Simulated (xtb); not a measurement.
Someone meant to run GFN2-xTB run with xtb on C$_{2}$H$_{5}$S (SMILES CC[S-]), charge -1, singlet, at a GFN2-xTB geometry.

Input for xtb:
```
$ xtb mol.xyz --gfn 2 --chrg -1 --uhf 0 --iterations 3 --json

# file mol.xyz
8

C      1.47851571     0.68060766    -0.01630759
C     -0.04245140     0.78349808     0.00269481
S     -0.84017842    -0.83808993     0.00801552
H     -0.36088747     1.34165179     0.89662847
H     -0.38275106     1.34657790    -0.88002358
H      1.94944808     1.67086100    -0.01935725
H      1.82117664     0.13041291     0.85952564
H      1.79948264     0.13530081    -0.90334496
```

The log (banner, timings and long lists left out):

```
          :  Broyden damping             0.4000000          :
          :  net charge                         -1          :
          :  unpaired electrons                  0          :
          ...................................................

 iter      E             dE          RMSdq      gap      omega  full diag
   1    -10.2395085 -0.102395E+02  0.611E+00    6.03       0.0  T
   2    -10.3646367 -0.125128E+00  0.412E+00    4.68       1.0  T
   3    -10.3703629 -0.572618E-02  0.200E+00    4.60       1.0  T

   *** convergence criteria cannot be satisfied within 3 iterations ***

         #    Occupation            Energy/Eh            Energy/eV
      -------------------------------------------------------------
         1        2.0000           -0.4434512             -12.0669
       ...           ...                  ...                  ...
         4        2.0000           -0.3318556              -9.0302
         5        2.0000           -0.3258895              -8.8679
         6        2.0000           -0.2878740              -7.8334
         7        2.0000           -0.2712734              -7.3817
         8        2.0000           -0.2230380              -6.0692
         9        2.0000           -0.1067178              -2.9039
ERROR STOP

Error termination. Backtrace:
        10        2.0000           -0.1050089              -2.8574 (HOMO)
        11                          0.0638827               1.7383 (LUMO)
        12                          0.2212820               6.0214
        13                          0.2366471               6.4395
        14                          0.2490952               6.7782
        15                          0.2526533               6.8750
       ...                                ...                  ...
        22                          0.5529905              15.0476
      -------------------------------------------------------------
                  HL-Gap            0.1688915 Eh            4.5958 eV
             Fermi-level           -0.0205631 Eh           -0.5596 eV

########################################################################
[ERROR] Program stopped due to fatal error
-3- Single point calculation terminated
-2- xtb_calculator_singlepoint: Electronic structure method terminated
-1- scf: Self consistent charge iterator did not converge
########################################################################

abnormal termination of xtb
```

### Question
What went wrong, and how is it mended?

### Answer
--iterations 3 is too few SCF cycles. The run doesn't converge: `-1- scf: Self consistent charge iterator did not converge`. Mend: leave the default.
```diff
-$ xtb mol.xyz --gfn 2 --chrg -1 --uhf 0 --iterations 3 --json
+$ xtb mol.xyz --gfn 2 --chrg -1 --uhf 0 --json
```
The mended run converges to -10.26851 Eh.
